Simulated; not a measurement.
CH7NOSSi can be A, `CS[SiH](N)O`, or B, `CO[SiH](N)S`.

Program: an electronic-structure code. Geometries: PBE0-D4/def2-TZVP. ΔE: electronic, gas phase. CBS: MP2 limit from def2 TZ/QZ plus the TZ coupled-cluster correction, frozen cores. Functionals use def2-TZVPP. B3LYP here is the variant with VWN-RPA as its local correlation; programs differ in this. Each species was taken in one conformer, which may not be the lowest.

Q: Which isomer does CCSD(T)/CBS put lower? Give the gap. (An estimate is asked.)

A: the program gave: A, by 41.1 kJ/mol.

Q: Give E(B) − E(A) in kJ/mol with MP2/def2-TZVPP, B3LYP-D4, B2PLYP, PBE0-D4, CCSD/def2-TZVPP, r2SCAN-D4, ωB97M-V. (Estimate.)

A: the program gave: MP2/def2-TZVPP 42.3, B3LYP-D4 35.2, B2PLYP 36.7, PBE0-D4 40.0, CCSD/def2-TZVPP 34.5, r2SCAN-D4 39.1, ωB97M-V 37.7. None reverses the order clearly.

Largest T1 diagnostic: 0.011.

In def2-TZVPP, CCSD(T) changes the Hartree–Fock value by +8.7 kJ/mol (the triples alone add +1.6 kJ/mol) and MP2 changes it by +14.9 kJ/mol.

Wall-clock times of runs on species here (12 atoms): PBE0-D4/def2-TZVPP single point (2 runs), 1.2 to 3.9 s each; CCSD(T)/def2-TZVPP single point (2 runs), 59 s to 4 min each. They ran on 4 threads of AMD EPYC 9R45 or Arm Neoverse V1. The hosts were shared, and the program was a development build.
